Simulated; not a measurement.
Isolated molecules relaxed with PBE0-D4/def2-TZVP; ΔE leaves out vibrations. CBS: MP2 limit from def2 TZ/QZ plus the TZ coupled-cluster correction, frozen cores. Functionals use def2-TZVPP. B3LYP here is the variant with VWN-RPA as its local correlation; programs differ in this. For Ge outer-core shells are correlated without core-valence functions, which leaves a few kJ/mol of doubt a bond. Scalar relativity is left out up to krypton. Each species was taken in one conformer, which may not be the lowest.

Consider the formal exchange of groups at a B–C bond: `BC[SiH2]CF` + `C[C](=N)[GeH3]` → `[BH2][GeH2][C](C)=N` + `C[SiH2]CF`.

Q: Is it downhill or uphill in electronic energy at CCSD(T)/CBS, and by how much? (Estimate.)

A: Computed: Uphill: ΔE = +6.6 kcal/mol.

Q: What do these levels give: PBE-D4, r2SCAN-D4, PBE0-D4, B3LYP-D4, ωB97X-V, ωB97M-V, B2PLYP, r2SCAN, B3LYP, HF/def2-TZVPP, SCS-MP2/def2-TZVPP, MP2/CBS(def2)? (An estimate is asked.)

A: The calculation gave: PBE-D4 6.4, r2SCAN-D4 7.0, PBE0-D4 7.2, B3LYP-D4 7.0, ωB97X-V 7.4, ωB97M-V 8.2, B2PLYP 7.2, r2SCAN 7.0, B3LYP 6.9, HF/def2-TZVPP 7.1, SCS-MP2/def2-TZVPP 7.4, MP2/CBS(def2) 7.5 kcal/mol.

Largest T1 diagnostic among the species: 0.014.

From PBE to PBE0 (25 % exact exchange), in def2-TZVPP and without D4, ΔE moves by +0.8 kcal/mol.

Wall-clock times of runs on species here: CCSD(T)/def2-TZVPP single point (4 runs), 24 s to 8.8 min each. They ran on 2 to 4 threads of various AMD EPYC and Arm Neoverse processors, plus one NVIDIA H100 GPU for one of the runs. Shared hosts and GPUs; development build.
